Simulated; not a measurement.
Reactions of `[OH][GeH]([OH])[Cl]`.

Isolated molecules relaxed with PBE0-D4/def2-TZVP; ΔE leaves out vibrations. CCSD(T)/CBS adds triple-zeta CCSD(T) − MP2 to the extrapolated MP2 energy (def2 sets, frozen cores). This one scheme is used for every species, atoms too. No spin–orbit coupling; open shells (•) take unrestricted orbitals. Spin–orbit coupling would lower the free atoms: a little for F. def2 core potentials past Kr. Bonds to Ge, I, Te are less sure, by a few kJ/mol each and by 10 to 20 or more in all where they break to atoms, as the def2 sets lack core-valence functions. Scalar relativity is left out up to krypton. One conformer a species, not always the lowest.

(1) Order these by ΔE at CCSD(T)/CBS, lowest first. (Estimate.)
A. `[OH][GeH]([OH])[Cl]` + `F[SiH](Cl)S[SiH2]Cl` → `[OH][Ge]([OH])([Cl])[Cl]` + `F[SiH2]S[SiH2]Cl`
B. `[OH][GeH]([OH])[Cl]` + `CC` → `C[CH2][GeH]([OH])[OH]` + HCl
C. `[OH][GeH]([OH])[Cl]` + F• → `[OH][Ge]([OH])[Cl]`• + H–F
D. `[OH][GeH]([OH])[Cl]` + `CNCS` → `C[NH][GeH]([OH])[Cl]` + `OCS`
E. `[OH][GeH]([OH])[Cl]` + `C#C[SiH2][AlH2]` → `[OH][GeH2][OH]` + `C#C[SiH2][AlH][Cl]`
F. `[OH][GeH]([OH])[Cl]` + `C[O][GeH2][I]` → `C[O][GeH]([OH])[Cl]` + `[OH][GeH2][I]`
G. `[OH][GeH]([OH])[Cl]` + `ClC[SiH2][TeH]` → `[OH][GeH]([Cl])[CH2]Cl` + `O[SiH2][TeH]`
H. `[OH][GeH]([OH])[Cl]` + `FCCCl` → `[OH][GeH]([Cl])[CH2]Cl` + `OCF`

Largest T1 diagnostic: 0.014, for `[OH][Ge]([OH])[Cl]`•.

Results:

(1) C (-214.9 kJ/mol), E (-83.7 kJ/mol), G (-36.5 kJ/mol), F (-6.1 kJ/mol), A (+31.9 kJ/mol), D (+49.2 kJ/mol), H (+79.1 kJ/mol), B (+91.5 kJ/mol).

Wall-clock times of runs on species here (2 to 13 atoms): PBE0-D4/def2-TZVP relaxation (23 runs), 0.65 s to 2.5 min each on 2 to 4 threads, plus one NVIDIA H100 GPU for 4 of the runs; PBE0-D4/def2-TZVP vibrational analysis (15 runs), 1.2 s to 6.6 min each on 2 to 4 threads. They ran on various AMD EPYC, Arm Neoverse and Intel Xeon processors (where recorded). Some hosts and some GPUs were shared, and the program was a development build.
